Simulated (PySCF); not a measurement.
Correlation energy of Lr²⁺ (lawrencium, charge +2)

[Rn] 5f14 7s1, 2S determinant. All numbers are calculated (PySCF 2.14, scalar relativity by spin-free X2C-1e, in cc-pVDZ-X2C (9s8p6d4f1g, 100 functions)). Frozen: [Xe] 4f14 5d10; 23 electrons correlated.

MP2 pair energies summed by pair of shells (mhartree):

```csv
pair,energy,share (%)
5f-5f,-473.55,47.5
5f-6p,-303.77,30.5
6p-6p,-97.40,9.8
5f-6s,-55.67,5.6
6p-7s,-21.35,2.1
6s-6p,-21.27,2.1
5f-7s,-18.98,1.9
6s-6s,-3.89,0.4
6s-7s,-0.98,0.1
```

Total MP2 correlation energy: -996.87 mhartree.

Same-spin part -387.71 and opposite-spin part -609.16 mhartree; SCS-MP2 scales them by 1/3 and 6/5 to -860.22 mhartree.
